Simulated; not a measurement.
Relaxation of cis-Ni(NH3)2(tfac)2 (C₁₀H₁₄F₆N₂NiO₄) with UKS PBE-D4/def2-SVP.

```sh
$ dft run in.yaml --threads 2 --pin off --events-out ev --progress --plain --max-ram 32768MiB --backend cuda --devices 0, --max-vram 18GiB
```

```yaml
crystal:
  periodic: [false, false, false]
  atoms:
    - {symbol: C, position_ang: [-1.882890, 0.776630, 0.331260]}
    - {symbol: C, position_ang: [-3.245650, 0.370820, -0.180170]}
    - {symbol: C, position_ang: [-1.553100, 2.147510, 0.229340]}
    - {symbol: C, position_ang: [-0.313050, 2.639030, 0.592510]}
    - {symbol: C, position_ang: [-0.145310, 4.165570, 0.402210]}
    - {symbol: C, position_ang: [0.655890, -2.731620, -0.225190]}
    - {symbol: C, position_ang: [0.485510, -4.220970, -0.017460]}
    - {symbol: C, position_ang: [0.272250, -2.237980, -1.494890]}
    - {symbol: C, position_ang: [0.374650, -0.900560, -1.828650]}
    - {symbol: C, position_ang: [-0.219590, -0.531550, -3.208010]}
    - {symbol: F, position_ang: [-0.899270, 4.854150, 1.283730]}
    - {symbol: F, position_ang: [-0.516320, 4.588100, -0.814600]}
    - {symbol: F, position_ang: [1.116470, 4.564490, 0.587850]}
    - {symbol: F, position_ang: [-1.568490, -0.565470, -3.179750]}
    - {symbol: F, position_ang: [0.152600, -1.384150, -4.178910]}
    - {symbol: F, position_ang: [0.125120, 0.690890, -3.611540]}
    - {symbol: N, position_ang: [0.870050, -0.228630, 3.063310]}
    - {symbol: N, position_ang: [3.067290, 0.399620, 0.801340]}
    - {symbol: Ni, position_ang: [0.922090, 0.000900, 0.892740]}
    - {symbol: O, position_ang: [-1.146420, -0.113730, 0.800270]}
    - {symbol: O, position_ang: [0.678720, 2.051070, 1.079190]}
    - {symbol: O, position_ang: [1.109050, -2.054030, 0.715000]}
    - {symbol: O, position_ang: [0.855500, 0.054410, -1.177710]}
    - {symbol: H, position_ang: [1.457580, -0.987870, 3.387160]}
    - {symbol: H, position_ang: [-0.099390, -0.454250, 3.261700]}
    - {symbol: H, position_ang: [1.116050, 0.630940, 3.540580]}
    - {symbol: H, position_ang: [3.707160, -0.235390, 1.263040]}
    - {symbol: H, position_ang: [3.194740, 1.342640, 1.154860]}
    - {symbol: H, position_ang: [3.261510, 0.404810, -0.195450]}
    - {symbol: H, position_ang: [-3.491230, -0.626890, 0.173090]}
    - {symbol: H, position_ang: [-3.215450, 0.357320, -1.268440]}
    - {symbol: H, position_ang: [-4.004290, 1.080690, 0.135310]}
    - {symbol: H, position_ang: [-2.277470, 2.824230, -0.191360]}
    - {symbol: H, position_ang: [-0.572140, -4.470700, -0.060220]}
    - {symbol: H, position_ang: [0.883760, -4.508110, 0.951500]}
    - {symbol: H, position_ang: [0.996920, -4.769500, -0.804060]}
    - {symbol: H, position_ang: [-0.152870, -2.922470, -2.209580]}
basis:
  gaussian: {orbitals: def2-SVP, fitting: {mean_field: def2-universal-jkfit}}
magnetization: {spin_polarized: true, initial_magnetization: 2}
hamiltonian: {xc: pbe, dispersion: d4}
scf: {lower_state_search: "off"}
output: {orbitals: {seedname: orbitals}}
relax: {f_tol: 0.03, max_steps: 70}
```

Run time 4.1 min (2 threads of AMD EPYC 7R13 on a shared host and a share (18 GiB) of an NVIDIA H100 80GB HBM3), peak host memory 0.93 GiB.

Positions (Å) and forces (eV/Å) at steps 1, 2, 3, 4, 5, 6, 7 of 26:

```xyz
37
step=1 energy=-79035.9338 eV
C    -1.883    0.777    0.331   -1.007    0.669   -0.326
C    -3.246    0.371   -0.180    0.477   -0.045    0.298
C    -1.553    2.148    0.229    0.139   -0.539   -0.034
C    -0.313    2.639    0.593   -0.296    1.161   -0.305
C    -0.145    4.166    0.402    0.115    0.241    0.230
C     0.656   -2.732   -0.225   -0.462   -0.959   -0.969
C     0.486   -4.221   -0.017    0.220    0.545    0.161
C     0.272   -2.238   -1.495    0.086   -0.023    0.591
C     0.375   -0.901   -1.829   -0.304   -0.022   -1.015
C    -0.220   -0.532   -3.208    0.062    0.224   -0.201
F    -0.899    4.854    1.284   -0.426    0.077    0.499
F    -0.516    4.588   -0.815   -0.241   -0.091   -0.694
F     1.116    4.564    0.588    0.664   -0.092    0.088
F    -1.568   -0.565   -3.180   -0.675   -0.065    0.306
F     0.153   -1.384   -4.179    0.295   -0.566   -0.284
F     0.125    0.691   -3.612    0.311    0.559    0.084
N     0.870   -0.229    3.063    0.062    0.156   -1.253
N     3.067    0.400    0.801   -1.199   -0.234    0.085
Ni    0.922    0.001    0.893   -0.036    0.016   -0.033
O    -1.146   -0.114    0.800    1.101   -1.280    0.556
O     0.679    2.051    1.079    1.247   -0.947    0.431
O     1.109   -2.054    0.715    0.567    1.097    1.477
O     0.856    0.054   -1.178    0.397    1.078    0.859
H     1.458   -0.988    3.387    0.274   -0.436    0.245
H    -0.099   -0.454    3.262   -0.491   -0.106    0.167
H     1.116    0.631    3.541    0.081    0.443    0.331
H     3.707   -0.235    1.263    0.411   -0.328    0.213
H     3.195    1.343    1.155    0.132    0.510    0.145
H     3.262    0.405   -0.195    0.151   -0.006   -0.498
H    -3.491   -0.627    0.173   -0.164   -0.606    0.196
H    -3.215    0.357   -1.268   -0.001   -0.027   -0.714
H    -4.004    1.081    0.135   -0.561    0.464    0.146
H    -2.277    2.824   -0.191   -0.483    0.473   -0.303
H    -0.572   -4.471   -0.060   -0.698   -0.233   -0.048
H     0.884   -4.508    0.952    0.232   -0.206    0.592
H     0.997   -4.769   -0.804    0.284   -0.435   -0.519
H    -0.153   -2.922   -2.210   -0.263   -0.469   -0.504
37
step=2 energy=-79036.2621 eV
C    -1.876    0.743    0.366   -0.294    0.336   -0.414
C    -3.237    0.325   -0.158    0.144    0.042    0.218
C    -1.514    2.114    0.224    0.075   -0.347    0.117
C    -0.266    2.627    0.591   -0.144    0.501   -0.129
C    -0.099    4.159    0.417    0.031   -0.095    0.123
C     0.657   -2.716   -0.195   -0.222   -0.363   -0.416
C     0.498   -4.213    0.016    0.092    0.250    0.040
C     0.274   -2.201   -1.467    0.154    0.026    0.307
C     0.388   -0.853   -1.822   -0.232   -0.043   -0.374
C    -0.207   -0.478   -3.203    0.167    0.066    0.066
F    -0.859    4.831    1.316   -0.093    0.042    0.143
F    -0.483    4.569   -0.808   -0.090    0.036   -0.250
F     1.175    4.542    0.598    0.178    0.001    0.021
F    -1.563   -0.507   -3.150   -0.244    0.005    0.063
F     0.166   -1.346   -4.169    0.053   -0.176   -0.143
F     0.155    0.751   -3.592    0.082    0.132    0.007
N     0.805   -0.222    3.006    0.104    0.065   -0.550
N     3.005    0.404    0.738   -0.465   -0.101    0.043
Ni    0.913    0.000    0.888    0.034    0.023    0.051
O    -1.133   -0.165    0.831    0.372   -0.424    0.254
O     0.743    2.033    1.070    0.320   -0.372    0.116
O     1.101   -2.037    0.771    0.180    0.411    0.469
O     0.853    0.118   -1.160    0.111    0.306    0.321
H     1.356   -1.011    3.358    0.010   -0.090    0.096
H    -0.185   -0.416    3.181   -0.117   -0.025    0.064
H     1.064    0.630    3.510   -0.001    0.092    0.146
H     3.670   -0.200    1.229    0.151   -0.030    0.007
H     3.151    1.381    1.020    0.028    0.029   -0.022
H     3.181    0.338   -0.271    0.067    0.009   -0.032
H    -3.493   -0.678    0.216   -0.044   -0.154    0.062
H    -3.190    0.285   -1.260    0.021   -0.020   -0.180
H    -4.017    1.050    0.126   -0.167    0.107    0.002
H    -2.248    2.800   -0.204   -0.129    0.136   -0.082
H    -0.571   -4.480   -0.031   -0.197   -0.085   -0.013
H     0.899   -4.503    0.998    0.063   -0.040    0.155
H     1.016   -4.775   -0.779    0.071   -0.142   -0.146
H    -0.129   -2.899   -2.205   -0.071   -0.110   -0.138
37
step=3 energy=-79036.3051 eV
C    -1.851    0.714    0.326   -0.261    0.133    0.490
C    -3.241    0.298   -0.125    0.074   -0.032   -0.174
C    -1.487    2.089    0.196    0.066   -0.116   -0.100
C    -0.247    2.621    0.583    0.033    0.053   -0.086
C    -0.082    4.154    0.425   -0.011   -0.100    0.066
C     0.661   -2.698   -0.180   -0.004   -0.031   -0.045
C     0.520   -4.198    0.028   -0.006    0.031   -0.007
C     0.284   -2.170   -1.450    0.039    0.017    0.063
C     0.382   -0.815   -1.811    0.040   -0.026   -0.082
C    -0.195   -0.437   -3.198    0.060    0.012    0.097
F    -0.839    4.816    1.339    0.034   -0.001   -0.021
F    -0.475    4.571   -0.801   -0.007    0.031    0.013
F     1.198    4.531    0.602   -0.045    0.007   -0.019
F    -1.557   -0.448   -3.144   -0.022    0.027   -0.032
F     0.171   -1.318   -4.162   -0.032    0.023    0.012
F     0.189    0.789   -3.582    0.000   -0.067   -0.008
N     0.773   -0.211    2.966    0.030   -0.045    0.046
N     2.967    0.365    0.714    0.055    0.046   -0.011
Ni    0.910    0.002    0.891    0.033   -0.024    0.016
O    -1.120   -0.192    0.840    0.009    0.021   -0.190
O     0.769    2.022    1.062   -0.096    0.009   -0.013
O     1.098   -2.018    0.802   -0.037   -0.022   -0.054
O     0.838    0.162   -1.140   -0.054   -0.060   -0.021
H     1.254   -1.044    3.341   -0.098    0.132   -0.046
H    -0.239   -0.347    3.110    0.105    0.014    0.028
H     1.060    0.615    3.510   -0.048   -0.084    0.002
H     3.667   -0.185    1.231   -0.057    0.083   -0.081
H     3.108    1.369    0.920    0.003   -0.164   -0.046
H     3.141    0.237   -0.295    0.034    0.031    0.132
H    -3.512   -0.680    0.325    0.059    0.127   -0.043
H    -3.215    0.176   -1.233   -0.051   -0.017    0.118
H    -4.010    1.062    0.116    0.092   -0.070   -0.037
H    -2.226    2.777   -0.238    0.036   -0.024    0.008
H    -0.553   -4.486   -0.014    0.045    0.008    0.009
H     0.929   -4.484    1.016   -0.011    0.018   -0.038
H     1.039   -4.767   -0.771   -0.020    0.023    0.029
H    -0.109   -2.872   -2.200    0.014    0.036    0.026
37
step=4 energy=-79036.3157 eV
C    -1.875    0.726    0.385    0.154   -0.092   -0.301
C    -3.240    0.295   -0.119   -0.029    0.033    0.083
C    -1.491    2.089    0.208   -0.059   -0.038    0.078
C    -0.244    2.621    0.571   -0.005    0.009    0.095
C    -0.080    4.152    0.419    0.018   -0.045   -0.025
C     0.662   -2.697   -0.183    0.018    0.016    0.019
C     0.522   -4.195    0.027   -0.008   -0.008   -0.009
C     0.290   -2.169   -1.454    0.018   -0.003   -0.003
C     0.386   -0.814   -1.815    0.009    0.007    0.003
C    -0.190   -0.434   -3.200    0.027    0.006    0.037
F    -0.830    4.812    1.341    0.041   -0.033   -0.026
F    -0.481    4.576   -0.803   -0.013    0.018    0.028
F     1.201    4.529    0.589   -0.040    0.004   -0.015
F    -1.553   -0.433   -3.147    0.022    0.023   -0.016
F     0.167   -1.319   -4.165   -0.032    0.021    0.026
F     0.204    0.787   -3.588    0.001   -0.054   -0.005
N     0.768   -0.205    2.963    0.019   -0.028    0.089
N     2.963    0.356    0.710    0.068    0.034   -0.009
Ni    0.907    0.001    0.890    0.012   -0.020    0.006
O    -1.125   -0.191    0.857   -0.144    0.134    0.016
O     0.769    2.020    1.054   -0.073    0.043   -0.048
O     1.093   -2.016    0.801   -0.046   -0.045   -0.072
O     0.834    0.164   -1.140   -0.060   -0.066   -0.037
H     1.235   -1.046    3.335   -0.049    0.076   -0.030
H    -0.244   -0.332    3.108    0.060    0.008    0.006
H     1.060    0.610    3.520   -0.024   -0.056   -0.010
H     3.667   -0.185    1.230   -0.042    0.042   -0.038
H     3.103    1.359    0.907    0.004   -0.075   -0.017
H     3.147    0.225   -0.295    0.015    0.012    0.062
H    -3.513   -0.682    0.326    0.006    0.072   -0.022
H    -3.183    0.167   -1.224    0.034    0.004    0.117
H    -4.025    1.050    0.095    0.043   -0.057   -0.030
H    -2.230    2.777   -0.229    0.023   -0.022    0.023
H    -0.550   -4.486   -0.012    0.044    0.015    0.008
H     0.934   -4.477    1.014   -0.011    0.012   -0.036
H     1.040   -4.766   -0.772   -0.020    0.027    0.030
H    -0.101   -2.870   -2.205    0.019    0.029    0.023
37
step=5 energy=-79036.3213 eV
C    -1.872    0.727    0.364   -0.098   -0.043    0.169
C    -3.252    0.297   -0.070   -0.204   -0.091   -0.158
C    -1.499    2.087    0.194   -0.018    0.162   -0.064
C    -0.254    2.623    0.551    0.061   -0.096   -0.108
C    -0.096    4.148    0.405   -0.029    0.134   -0.044
C     0.649   -2.693   -0.198   -0.040    0.067    0.055
C     0.524   -4.189    0.010    0.010   -0.031    0.003
C     0.298   -2.169   -1.474    0.007   -0.007   -0.073
C     0.372   -0.813   -1.830   -0.005    0.120    0.098
C    -0.155   -0.426   -3.228   -0.132   -0.034   -0.128
F    -0.775    4.785    1.397    0.031    0.030   -0.063
F    -0.590    4.595   -0.778    0.038   -0.005    0.162
F     1.193    4.529    0.486   -0.080   -0.035   -0.032
F    -1.518   -0.345   -3.204    0.063   -0.010    0.034
F     0.169   -1.345   -4.171   -0.026   -0.012    0.015
F     0.308    0.764   -3.637    0.050   -0.039    0.063
N     0.769   -0.206    2.975   -0.058    0.022    0.048
N     2.973    0.346    0.727    0.034   -0.035   -0.113
Ni    0.903    0.001    0.892   -0.127    0.053   -0.102
O    -1.134   -0.183    0.854    0.159   -0.084    0.068
O     0.769    2.024    1.008    0.079   -0.024    0.139
O     1.043   -2.011    0.800    0.073   -0.035    0.004
O     0.758    0.176   -1.133    0.163   -0.037   -0.007
H     1.207   -1.068    3.324    0.021   -0.052   -0.001
H    -0.244   -0.307    3.138    0.034    0.003   -0.051
H     1.086    0.575    3.565    0.022    0.023   -0.017
H     3.659   -0.168    1.294   -0.010   -0.022    0.007
H     3.111    1.352    0.897   -0.034    0.048    0.009
H     3.221    0.187   -0.262   -0.047   -0.001    0.079
H    -3.563   -0.604    0.503    0.032    0.171   -0.084
H    -3.199    0.008   -1.147   -0.018    0.044    0.142
H    -4.001    1.110    0.033    0.045   -0.118   -0.031
H    -2.237    2.776   -0.238   -0.017   -0.016    0.012
H    -0.544   -4.488   -0.014   -0.035   -0.004    0.001
H     0.948   -4.465    0.991    0.013   -0.020    0.017
H     1.036   -4.755   -0.794    0.011   -0.016   -0.020
H    -0.062   -2.875   -2.233    0.033   -0.011   -0.028
37
step=6 energy=-79036.3346 eV
C    -1.879    0.731    0.375   -0.036   -0.033    0.045
C    -3.255    0.302   -0.085   -0.074   -0.043   -0.062
C    -1.504    2.093    0.206   -0.003    0.059   -0.018
C    -0.255    2.625    0.563    0.026   -0.050   -0.032
C    -0.094    4.153    0.416   -0.007    0.079   -0.027
C     0.656   -2.697   -0.193    0.014    0.020    0.029
C     0.526   -4.194    0.016   -0.002   -0.013    0.003
C     0.303   -2.173   -1.469    0.012   -0.005   -0.034
C     0.389   -0.818   -1.828    0.006    0.036    0.040
C    -0.158   -0.436   -3.221   -0.051   -0.006   -0.038
F    -0.780    4.799    1.396    0.026   -0.006   -0.025
F    -0.575    4.599   -0.771    0.007   -0.012    0.081
F     1.195    4.528    0.507   -0.032   -0.018   -0.019
F    -1.519   -0.353   -3.177    0.047    0.005    0.012
F     0.152   -1.358   -4.167   -0.029    0.001    0.015
F     0.306    0.753   -3.633    0.023   -0.019    0.005
N     0.770   -0.207    2.969   -0.024    0.010    0.042
N     2.964    0.349    0.714    0.044   -0.009   -0.040
Ni    0.900    0.002    0.888   -0.033    0.026   -0.036
O    -1.137   -0.181    0.861    0.054   -0.015   -0.004
O     0.764    2.024    1.026    0.003    0.004    0.049
O     1.063   -2.013    0.799    0.005   -0.023   -0.008
O     0.805    0.165   -1.141    0.011   -0.022    0.000
H     1.204   -1.069    3.322    0.005   -0.012   -0.012
H    -0.244   -0.303    3.123    0.016    0.003   -0.020
H     1.089    0.579    3.551    0.006   -0.002   -0.016
H     3.656   -0.169    1.270   -0.014    0.000    0.000
H     3.099    1.356    0.888   -0.014    0.013    0.005
H     3.193    0.195   -0.278   -0.029   -0.001    0.040
H    -3.562   -0.616    0.456    0.014    0.079   -0.035
H    -3.192    0.052   -1.169   -0.001    0.013    0.081
H    -4.016    1.099    0.038    0.032   -0.045   -0.018
H    -2.243    2.783   -0.223   -0.006   -0.006    0.003
H    -0.544   -4.488   -0.008   -0.010    0.000    0.003
H     0.950   -4.473    0.997    0.006   -0.007    0.004
H     1.036   -4.761   -0.789    0.001   -0.003   -0.007
H    -0.060   -2.878   -2.229    0.007    0.002   -0.005
37
step=7 energy=-79036.3426 eV
C    -1.880    0.730    0.369   -0.010   -0.019    0.017
C    -3.251    0.295   -0.101   -0.034   -0.019   -0.033
C    -1.506    2.093    0.199    0.020    0.007   -0.001
C    -0.258    2.625    0.562   -0.013   -0.021   -0.023
C    -0.098    4.155    0.418   -0.002    0.020   -0.011
C     0.662   -2.696   -0.191    0.008    0.001    0.034
C     0.529   -4.193    0.018   -0.001   -0.002   -0.001
C     0.309   -2.172   -1.468    0.025    0.011   -0.017
C     0.393   -0.817   -1.824   -0.003   -0.017    0.003
C    -0.163   -0.429   -3.212   -0.050    0.002   -0.016
F    -0.753    4.796    1.421    0.017    0.000   -0.004
F    -0.609    4.610   -0.751   -0.006   -0.006    0.045
F     1.195    4.522    0.475    0.005    0.005   -0.017
F    -1.519   -0.288   -3.142    0.050    0.004    0.007
F     0.087   -1.370   -4.156   -0.021   -0.014    0.021
F     0.343    0.735   -3.644    0.025    0.013   -0.017
N     0.771   -0.210    2.972   -0.015   -0.003    0.014
N     2.960    0.351    0.715    0.027    0.001   -0.020
Ni    0.897    0.004    0.889   -0.018    0.023    0.005
O    -1.139   -0.179    0.863    0.041   -0.008   -0.016
O     0.758    2.026    1.035   -0.011    0.007    0.023
O     1.067   -2.012    0.801   -0.002   -0.013   -0.009
O     0.812    0.166   -1.138   -0.007   -0.012    0.006
H     1.198   -1.082    3.311    0.006   -0.007   -0.005
H    -0.242   -0.296    3.130    0.003    0.007   -0.014
H     1.105    0.566    3.558    0.005   -0.001   -0.011
H     3.653   -0.168    1.269   -0.007    0.000    0.001
H     3.096    1.358    0.887   -0.009    0.004    0.001
H     3.181    0.193   -0.278   -0.014    0.002    0.023
H    -3.574   -0.600    0.464   -0.008    0.045   -0.009
H    -3.171    0.005   -1.172    0.012    0.015    0.045
H    -4.004    1.103   -0.020   -0.006   -0.029   -0.008
H    -2.244    2.779   -0.236   -0.005    0.006   -0.004
H    -0.542   -4.483    0.006   -0.006    0.002    0.002
H     0.962   -4.475    0.995    0.008   -0.005    0.001
H     1.028   -4.762   -0.792    0.000   -0.005   -0.004
H    -0.051   -2.878   -2.228   -0.004    0.005   -0.011
```

Single mean-field runs in def2-SVP are fitted with def2-universal-jkfit. Another isomer (triplet) lies 0.03 eV lower at PBE0-D4/def2-TZVP; other spin states weren't run for this one.
